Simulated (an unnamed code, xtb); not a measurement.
One start relaxed at several levels (xtb for GFN2-xTB, else the unnamed code in def2-TZVP; correlated levels with the program's default frozen cores; the unnamed code runs restricted): [SeH3]+, start shape: trigonal planar.

```xyz
4

Se     0.0000     0.0000     0.0000
H     -0.0800     1.1146    -1.0230
H     -1.2059    -0.3312     0.8551
H      1.2858    -0.7833     0.1679
```
Charge +1, spin multiplicity 1.

The start has about D3h symmetry, which a relaxation tends to keep; saddle points are then followed down their imaginary modes, and whether a run stops on one can hang on numerical noise. Bonds are judged by distance (1.2 times the sum of covalent radii, 1.32 for bridging hydrogen, 1.5 where pieces are held stiffly; atoms across a flat four-ring of two O, N, S or halogen bridges, and doubly bridged s-block atoms, are not joined).

| level | first stationary point | lowering from it (kcal/mol) | final structure | point group | Se–H bonds (Å) | lowest mode (cm⁻¹) | rough cost (core-s, shared machine) |
|---|---|---|---|---|---|---|---|
| GFN2-xTB | first-order saddle, 1265i cm⁻¹ | 34.9 | same bonds, pyramidal, angles summing to 280° | C3v | 1.457 | 897 | - |
| HF | first-order saddle, 1186i cm⁻¹ | 37.9 | same bonds, pyramidal, angles summing to 285° | C3v | 1.463 | 1032 | 20 |
| CAM-B3LYP | first-order saddle, 1104i cm⁻¹ | 37.0 | same bonds, pyramidal, angles summing to 279° | C3v | 1.476 | 964 | 40 |
| MP2 | first-order saddle, 1100i cm⁻¹ | 36.7 | same bonds, pyramidal, angles summing to 279° | C3v | 1.470 | 967 | 30 |
| CCSD(T) | (withheld) | (withheld) | same bonds, pyramidal, angles summing to 279° | C3v | (withheld) | 967 | 200 |

Problem. Estimate the withheld CCSD(T) entries.

Solution. 
- CCSD(T), first stationary point: first-order saddle, 1132i cm⁻¹
- CCSD(T), lowering from it (kcal/mol): 38.0
- CCSD(T), Se–H bonds (Å): 1.478
